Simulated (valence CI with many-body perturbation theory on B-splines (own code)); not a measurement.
E1 transitions of Ac⁸²⁺

Calculated by valence CI with perturbative core correlation (CI+MBPT): five valence electrons over a frozen Dirac-Fock core [He], a basis of 11 s, 11 p, 10 d, 8 f, 5 g, 2 h functions for each j, with the one-electron correlation potential Σ1, the two-electron term Σ2, the three-electron term Σ3, Breit, model QED; selected CI, second order for the rest, scaled by the run's own slope (own B-spline code, finite nucleus).

The last digits are not significant, and no measured levels were compared; by estimate large intervals hold to a few tenths of a per cent, small ones and those within an open d or f shell to about a per cent. Among the levels kept, up to 8600 cm⁻¹ of a level comes from second order outside the variational space, and about a tenth of that is noise between levels of different J, which matters for small intervals.

Lines 201 to 250 of 600 in falling wavelength, among levels below 174350 × 10³ cm⁻¹, chosen from the strongest by gf and those to the six lowest levels. Wavelengths and rates use the calculated energies. Electric multipoles are in the length gauge, E1 and E2 with the static RPA response of the core. Weak lines are less certain than strong ones. Lines between different terms over intervals too small for the method are left out, as are lines whose strength nearly cancels. The highest levels of a list are the least certain.

Levels are named by their leading jj configuration (3d3/2^4 stands for four electrons in 3d with j = 3/2), which in mixed levels can hold well under half, so a name can repeat and another be missing. Letters in brackets count levels of one name in rising energy.

```csv
λ vac (nm),Upper,Lower,A (s⁻¹),S (a.u.) with core polarisation,S without
0.3263,(2s 2p1/2 2p3/2^2 3d3/2) J=5/2 [b],(2s^2 2p1/2 2p3/2 3d3/2) J=3/2 [b],1.40e+13,1.44e-03,1.44e-03
0.3263,(2s 2p1/2 2p3/2^2 3d3/2) J=7/2 [b],(2s^2 2p1/2 2p3/2 3d3/2) J=5/2 [b],1.39e+13,1.90e-03,1.90e-03
0.3259,(2s 2p1/2 2p3/2^2 3d3/2) J=9/2,(2s^2 2p1/2 2p3/2 3d3/2) J=7/2,1.68e+13,2.88e-03,2.88e-03
0.3259,(2s 2p1/2 2p3/2^2 3p1/2) J=7/2,(2s^2 2p1/2 2p3/2 3p1/2) J=5/2,1.94e+13,2.65e-03,2.65e-03
0.3256,(2s 2p1/2 2p3/2^2 3p3/2) J=9/2,(2s^2 2p1/2 2p3/2 3p3/2) J=7/2,1.30e+13,2.21e-03,2.21e-03
0.3246,(2s 2p1/2^2 2p3/2^2) J=5/2,(2s^2 2p1/2^2 2p3/2) J=3/2,1.97e+13,1.99e-03,2.00e-03
0.3240,(2p1/2^2 2p3/2^2 3p3/2) J=5/2,(2s 2p1/2^2 2p3/2 3p3/2) J=3/2 [b],3.43e+13,3.46e-03,3.46e-03
0.3234,(2s 2p1/2 2p3/2^2 3d5/2) J=7/2 [b],(2s^2 2p1/2 2p3/2 3d5/2) J=5/2 [a],9.12e+12,1.22e-03,1.22e-03
0.3231,(2s 2p1/2 2p3/2^3) J=3/2 [a],(2s^2 2p1/2 2p3/2^2) J=5/2,2.04e+12,1.36e-04,1.36e-04
0.3228,(2s 2p1/2 2p3/2^2 3p3/2) J=3/2 [b],(2s^2 2p1/2 2p3/2 3p3/2) J=1/2 [a],1.88e+13,1.25e-03,1.25e-03
0.3222,(2p1/2^2 2p3/2^2 3s) J=5/2,(2s 2p1/2^2 2p3/2 3s) J=3/2 [b],5.03e+13,4.98e-03,4.98e-03
0.3220,(2p1/2^2 2p3/2^2 3p3/2) J=7/2,(2s 2p1/2^2 2p3/2 3p3/2) J=5/2 [b],6.04e+13,7.97e-03,7.97e-03
0.3215,(2p1/2^2 2p3/2^2 3p1/2) J=5/2,(2s 2p1/2^2 2p3/2 3p1/2) J=3/2 [b],5.90e+13,5.81e-03,5.81e-03
0.3215,(2p1/2^2 2p3/2^2 3p1/2) J=3/2,(2s 2p1/2^2 2p3/2 3p1/2) J=1/2,5.00e+13,3.28e-03,3.29e-03
0.3213,(2s 2p1/2 2p3/2^3) J=3/2 [a],(2s^2 2p1/2 2p3/2^2) J=3/2,6.09e+13,3.99e-03,3.99e-03
0.3212,(2s 2p1/2 2p3/2^2 3p3/2) J=5/2 [b],(2s^2 2p1/2 2p3/2 3p3/2) J=3/2 [a],2.40e+13,2.35e-03,2.36e-03
0.3210,(2p1/2^2 2p3/2^2 3s) J=3/2,(2s 2p1/2^2 2p3/2 3s) J=3/2 [b],2.41e+13,1.57e-03,1.57e-03
0.3199,(2p1/2^2 2p3/2^2 3s) J=3/2,(2s 2p1/2^2 2p3/2 3s) J=1/2,4.85e+13,3.14e-03,3.14e-03
0.3194,(2s 2p1/2 2p3/2^3) J=5/2,(2s^2 2p1/2 2p3/2^2) J=5/2,5.92e+13,5.71e-03,5.72e-03
0.3185,(2s 2p1/2 2p3/2^2 3p3/2) J=7/2 [c],(2s^2 2p1/2 2p3/2 3p3/2) J=5/2 [b],2.29e+13,2.92e-03,2.92e-03
0.3181,(2s 2p1/2 2p3/2^2 3p3/2) J=5/2 [c],(2s^2 2p1/2 2p3/2 3p3/2) J=3/2 [b],2.53e+13,2.42e-03,2.42e-03
0.3178,(2s 2p1/2 2p3/2^2 3d5/2) J=7/2 [c],(2s^2 2p1/2 2p3/2 3d5/2) J=5/2 [b],1.93e+13,2.44e-03,2.44e-03
0.3178,(2s 2p1/2 2p3/2^3) J=1/2,(2s^2 2p1/2 2p3/2^2) J=1/2,4.23e+13,1.34e-03,1.34e-03
0.3178,(2s 2p1/2 2p3/2^2 3d5/2) J=9/2 [c],(2s^2 2p1/2 2p3/2 3d5/2) J=7/2 [b],2.38e+13,3.76e-03,3.77e-03
0.3177,(2s 2p1/2 2p3/2^3) J=5/2,(2s^2 2p1/2 2p3/2^2) J=3/2,3.98e+12,3.77e-04,3.78e-04
0.3174,(2s 2p1/2 2p3/2^3) J=3/2 [b],(2s^2 2p1/2 2p3/2^2) J=1/2,3.99e+13,2.52e-03,2.52e-03
0.3173,(2s 2p1/2 2p3/2^2 3p3/2) J=3/2 [d],(2s^2 2p1/2 2p3/2 3p3/2) J=3/2 [b],4.44e+13,2.80e-03,2.80e-03
0.3173,(2s 2p1/2^2 2p3/2 3d5/2) J=7/2 [b],(2s^2 2p1/2^2 3d5/2) J=5/2,7.08e+13,8.93e-03,8.94e-03
0.3172,(2s 2p1/2 2p3/2^2 3d5/2) J=7/2 [d],(2s^2 2p1/2 2p3/2 3d5/2) J=7/2 [b],1.53e+13,1.92e-03,1.93e-03
0.3172,(2s 2p1/2 2p3/2^2 3d5/2) J=3/2 [d],(2s^2 2p1/2 2p3/2 3d5/2) J=1/2,2.64e+13,1.66e-03,1.66e-03
0.3172,(2p1/2^2 2p3/2^3) J=3/2,(2s 2p1/2^2 2p3/2^2) J=3/2,1.25e+14,7.89e-03,7.90e-03
0.3172,(2s 2p1/2^2 2p3/2 3p3/2) J=5/2 [b],(2s^2 2p1/2^2 3p3/2) J=3/2,8.07e+13,7.62e-03,7.63e-03
0.3172,(2s 2p1/2 2p3/2^2 3d5/2) J=5/2 [d],(2s^2 2p1/2 2p3/2 3d5/2) J=5/2 [b],3.26e+13,3.08e-03,3.08e-03
0.3171,(2p1/2 2p3/2^4) J=1/2,(2s 2p1/2 2p3/2^3) J=3/2 [b],1.70e+14,5.34e-03,5.35e-03
0.3171,(2s 2p1/2 2p3/2^2 3d5/2) J=3/2 [c],(2s^2 2p1/2 2p3/2 3d5/2) J=3/2 [b],2.24e+13,1.41e-03,1.41e-03
0.3171,(2p1/2^2 2p3/2^3) J=3/2,(2s 2p1/2^2 2p3/2^2) J=1/2,3.00e+13,1.89e-03,1.89e-03
0.3169,(2s 2p1/2 2p3/2^2 3d5/2) J=5/2 [e],(2s^2 2p1/2 2p3/2 3d5/2) J=3/2 [b],2.83e+13,2.66e-03,2.67e-03
0.3167,(2p1/2 2p3/2^4) J=1/2,(2s 2p1/2 2p3/2^3) J=1/2,8.25e+13,2.59e-03,2.59e-03
0.3167,(2s 2p1/2 2p3/2^2 3d3/2) J=3/2 [c],(2s^2 2p1/2 2p3/2 3d3/2) J=5/2 [a],4.09e+13,2.57e-03,2.57e-03
0.3167,(2s 2p1/2 2p3/2^2 3d5/2) J=7/2 [e],(2s^2 2p1/2 2p3/2 3d5/2) J=7/2 [b],3.58e+13,4.49e-03,4.49e-03
0.3165,(2s 2p1/2^2 2p3/2 3d3/2) J=3/2 [b],(2s^2 2p1/2^2 3d3/2) J=3/2,8.35e+13,5.22e-03,5.23e-03
0.3165,(2s 2p1/2 2p3/2^2 3d5/2) J=7/2 [c],(2s^2 2p1/2 2p3/2 3d5/2) J=5/2 [a],9.66e+12,1.21e-03,1.21e-03
0.3165,(2s 2p1/2 2p3/2^2 3s) J=1/2 [a],(2s^2 2p1/2 2p3/2 3s) J=3/2 [a],5.36e+13,1.68e-03,1.68e-03
0.3164,(2s 2p1/2 2p3/2^2 3p3/2) J=5/2 [e],(2s^2 2p1/2 2p3/2 3p3/2) J=5/2 [b],6.23e+13,5.85e-03,5.85e-03
0.3163,(2s 2p3/2^4) J=1/2,(2s^2 2p3/2^3) J=3/2,1.30e+14,4.07e-03,4.07e-03
0.3163,(2s 2p1/2 2p3/2^2 3p3/2) J=3/2 [f],(2s^2 2p1/2 2p3/2 3p3/2) J=1/2 [b],2.83e+13,1.77e-03,1.77e-03
0.3162,(2s 2p1/2^2 2p3/2 3d3/2) J=5/2 [b],(2s^2 2p1/2^2 3d3/2) J=3/2,7.24e+13,6.77e-03,6.78e-03
0.3162,(2s 2p1/2^2 2p3/2 3p1/2) J=1/2,(2s^2 2p1/2^2 3p1/2) J=1/2,8.62e+13,2.69e-03,2.69e-03
0.3161,(2s 2p1/2^2 2p3/2 3s) J=1/2,(2s^2 2p1/2^2 3s) J=1/2,8.57e+13,2.67e-03,2.68e-03
0.3161,(2s 2p1/2 2p3/2^2 3p3/2) J=3/2 [e],(2s^2 2p1/2 2p3/2 3p3/2) J=3/2 [b],2.84e+13,1.77e-03,1.78e-03
```

Time and hardware: the calculation behind this needed 2.4 min of wall time on one thread of Arm Neoverse V1. The host was shared with other jobs, which can slow a run.
